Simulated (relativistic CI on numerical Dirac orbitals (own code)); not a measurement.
# Forbidden lines of Pa XXXIV

Computed by Dirac-Coulomb-Breit CI, KLI orbitals optimised for each configuration, model QED, unscaled Slater integrals (own radial code, finite nucleus).

Configurations in the expansion (outside the closed core [Ar] 3d10): 4s2 4p6 4d10 4f12, 4s2 4p6 4d10 4f11 5s, 4s2 4p6 4d9 4f13, 4s2 4p6 4d10 4f10 5s2, 4s2 4p6 4d10 4f11 5p, 4s2 4p6 4d8 4f14, 4s2 4p6 4d10 4f10 5s 5p, 4s2 4p5 4d10 4f13, 4s2 4p6 4d9 4f12 5s, 4s2 4p6 4d10 4f11 5f, 4s 4p6 4d10 4f13, 4s2 4p4 4d10 4f14, 4s2 4p6 4d10 4f11 6s, 4s2 4p6 4d10 4f11 6p, 4s2 4p5 4d9 4f14, 4p6 4d10 4f14. Levels of other configurations are missing.

| λ vac (Å) | Lower | Upper | Type | A (s⁻¹) | E lower (cm⁻¹) | E upper (cm⁻¹) |
| --- | --- | --- | --- | --- | --- | --- |
| 543.08 | 4s2 4p6 4d10 4f11 5s 5I°_8 [14] | 4s2 4p6 4d10 4f11 5s 3L°_9 [49] | M1 | 4.70e+02 | 1399805 | 1583940 |
| 646.74 | 4s2 4p6 4d10 4f12 3H_6 [1] | 4s2 4p6 4d10 4f12 1I_6 [9] | M1 | 4.51e+03 | 0 | 154621 |
| 680.19 | 4s2 4p6 4d10 4f12 3P_1 [10] | 4s2 4p6 4d10 4f12 1S_0 [13] | M1 | 5.09e+04 | 167429 | 314448 |
| 725.27 | 4s2 4p6 4d10 4f11 5s 5I°_8 [14] | 4s2 4p6 4d10 4f11 5s 3K°_8 [35] | M1 | 1.05e+04 | 1399805 | 1537684 |
| 769.39 | 4s2 4p6 4d10 4f11 5s 3K°_8 [35] | 4s2 4p6 4d10 4f11 5s 1L°_8 [71] | M1 | 8.98e+03 | 1537684 | 1667658 |
| 851.15 | 4s2 4p6 4d10 4f12 3F_3 [6] | 4s2 4p6 4d10 4f12 1D_2 [12] | M1 | 1.68e+04 | 100554 | 218043 |
| 888.39 | 4s2 4p6 4d10 4f12 1D_2 [3] | 4s2 4p6 4d10 4f12 3P_1 [10] | M1 | 6.40e+03 | 54866 | 167429 |
| 1063.3 | 4s2 4p6 4d10 4f12 3H_5 [4] | 4s2 4p6 4d10 4f12 3H_4 [11] | M1 | 1.76e+04 | 82349 | 176396 |
| 1134.0 | 4s2 4p6 4d10 4f12 3F_4 [2] | 4s2 4p6 4d10 4f12 3F_3 [6] | M1 | 1.07e+04 | 12367 | 100554 |
| 1178.0 | 4s2 4p6 4d10 4f12 1D_2 [3] | 4s2 4p6 4d10 4f12 3P_2 [8] | M1 | 8.00e+03 | 54866 | 139755 |
| 1180.9 | 4s2 4p6 4d10 4f11 5s 5I°_8 [14] | 4s2 4p6 4d10 4f11 5s 5I°_7 [22] | M1 | 1.67e+04 | 1399805 | 1484484 |
| 1188.8 | 4s2 4p6 4d10 4f12 3F_4 [2] | 4s2 4p6 4d10 4f12 3F_4 [5] | M1 | 6.10e+03 | 12367 | 96485 |
| 1194.5 | 4s2 4p6 4d10 4f11 5s 3L°_9 [49] | 4s2 4p6 4d10 4f11 5s 1L°_8 [71] | M1 | 5.88e+03 | 1583940 | 1667658 |
| 1214.3 | 4s2 4p6 4d10 4f12 3H_6 [1] | 4s2 4p6 4d10 4f12 3H_5 [4] | M1 | 1.42e+04 | 0 | 82349 |
| 1251.4 | 4s2 4p6 4d10 4f12 3F_4 [5] | 4s2 4p6 4d10 4f12 3H_4 [11] | M1 | 3.92e+03 | 96485 | 176396 |
| 1277.3 | 4s2 4p6 4d10 4f12 3P_2 [8] | 4s2 4p6 4d10 4f12 1D_2 [12] | M1 | 6.88e+03 | 139755 | 218043 |
| 1355.7 | 4s2 4p6 4d10 4f11 5s 3I°_7 [15] | 4s2 4p6 4d10 4f11 5s 5I°_6 [23] | M1 | 1.51e+04 | 1416762 | 1490523 |
| 1429.0 | 4s2 4p6 4d10 4f12 3F_4 [2] | 4s2 4p6 4d10 4f12 3H_5 [4] | M1 | 3.81e+02 | 12367 | 82349 |
| 1473.6 | 4s2 4p6 4d10 4f11 5s 5G°_5 [31] | 4s2 4p6 4d10 4f11 5s 5I°_4 [58] | M1 | 6.78e+03 | 1533293 | 1601155 |
| 2188.8 | 4s2 4p6 4d10 4f12 1D_2 [3] | 4s2 4p6 4d10 4f12 3F_3 [6] | M1 | 6.83e+02 | 54866 | 100554 |

Terms are leading LS components. Brackets give the number of a level in order of energy, since labels repeat. The list gives strong lines, with weight on those to low levels, among the lowest 200 of 2771 levels, so that lines to higher ones, which can be the strongest, are missing. Levels whose partners in the same complex of configurations lie outside the list can be far off, and so can their lines. Rates are taken at the computed energies, electric ones in the length gauge.

At this charge energies of transitions that change n are usually good to better than 1 %, and those within a shell (Δn = 0) to a few per cent. Terms inside the open d or f shell come out 10 to 20 % too wide with unscaled integrals.

LS names give the leading component of a level, which can be under half, so a name can repeat, a term be missing and a line seem to break the LS rules.

The calculation behind this needed 3.2 s (wall time) on one thread (processor not recorded).
